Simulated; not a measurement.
Program: an electronic-structure code.

input.yaml

```yaml
crystal:
  periodic: [false, false, false]
  atoms:
    - { symbol: Ta, position_ang: [0.106206, -0.023032, 0.188043] }
    - { symbol: O, position_ang: [1.986173, 0.391758, 0.057931] }
    - { symbol: H, position_ang: [2.570684, 0.637937, 0.796662] }
    - { symbol: F, position_ang: [0.258889, 0.28013, 2.074428] }
    - { symbol: F, position_ang: [0.107639, -0.619781, -1.622267] }
    - { symbol: F, position_ang: [-0.747087, 1.609431, -0.170781] }
    - { symbol: F, position_ang: [-1.392756, -1.167946, 0.597457] }
    - { symbol: O, position_ang: [0.971217, -2.081914, 0.598298] }
    - { symbol: Si, position_ang: [0.062834, -3.538205, 0.918949] }
    - { symbol: H, position_ang: [1.130191, -4.589485, 1.019867] }
    - { symbol: H, position_ang: [-0.643576, -3.369424, 2.220435] }
    - { symbol: H, position_ang: [-0.850081, -3.832372, -0.224335] }
    - { symbol: H, position_ang: [1.908169, -2.182195, 0.343813] }
basis:
  gaussian: { orbitals: def2-SVP }
hamiltonian:
  xc: pbe
neb:
  order_check: false
  images: 9
  f_tol: 0.05
  max_iterations: 8
  final_atoms:
    - { symbol: Ta, position: [-0.18863633, -0.26321367, 0.13353578] }
    - { symbol: O, position: [2.08581382, -0.00746004, 0.35748893] }
    - { symbol: H, position: [2.47640038, -0.02752297, 1.25160603] }
    - { symbol: F, position: [0.08095352, 0.29188735, 1.94012052] }
    - { symbol: F, position: [0.53333005, -0.6835659, -1.5827814] }
    - { symbol: F, position: [-0.21040955, 1.57493057, -0.37903636] }
    - { symbol: F, position: [-2.04999054, -0.39481625, -0.06917333] }
    - { symbol: O, position: [-0.00982619, -2.11144098, 0.66688277] }
    - { symbol: Si, position: [0.008831, -3.73725215, 1.09175472] }
    - { symbol: H, position: [1.13979771, -4.42273429, 0.37400855] }
    - { symbol: H, position: [0.21718137, -3.86532125, 2.57537063] }
    - { symbol: H, position: [-1.29595379, -4.37196899, 0.70345887] }
    - { symbol: H, position: [2.68101053, -0.46661942, -0.26473571] }
  initial_path: idpp
```

Launched with:

```bash
$ dft run input.yaml --threads 4 --pin off --max-ram 5120MiB --backend cpu --events-out ev --progress --plain --runs-dir out
```

**Question.** What does the program answer?

**Answer.** The program refused the input.

```
Error: 13 input errors — fix all and re-run
  1. invalid value for `neb.final_atoms`: atom 0 takes position alone, and under basis.gaussian position_ang alone
  2. invalid value for `neb.final_atoms`: atom 1 takes position alone, and under basis.gaussian position_ang alone
  3. invalid value for `neb.final_atoms`: atom 2 takes position alone, and under basis.gaussian position_ang alone
  4. invalid value for `neb.final_atoms`: atom 3 takes position alone, and under basis.gaussian position_ang alone
  5. invalid value for `neb.final_atoms`: atom 4 takes position alone, and under basis.gaussian position_ang alone
  6. invalid value for `neb.final_atoms`: atom 5 takes position alone, and under basis.gaussian position_ang alone
  7. invalid value for `neb.final_atoms`: atom 6 takes position alone, and under basis.gaussian position_ang alone
  8. invalid value for `neb.final_atoms`: atom 7 takes position alone, and under basis.gaussian position_ang alone
  9. invalid value for `neb.final_atoms`: atom 8 takes position alone, and under basis.gaussian position_ang alone
 10. invalid value for `neb.final_atoms`: atom 9 takes position alone, and under basis.gaussian position_ang alone
 11. invalid value for `neb.final_atoms`: atom 10 takes position alone, and under basis.gaussian position_ang alone
 12. invalid value for `neb.final_atoms`: atom 11 takes position alone, and under basis.gaussian position_ang alone
 13. invalid value for `neb.final_atoms`: atom 12 takes position alone, and under basis.gaussian position_ang alone
```

Timing: the PBE/def2-SVP path search behind this (13 atoms in its input) lasted 0.02 s of wall time on 4 threads of Arm Neoverse V2. The host was shared with other jobs. The program was a development build.
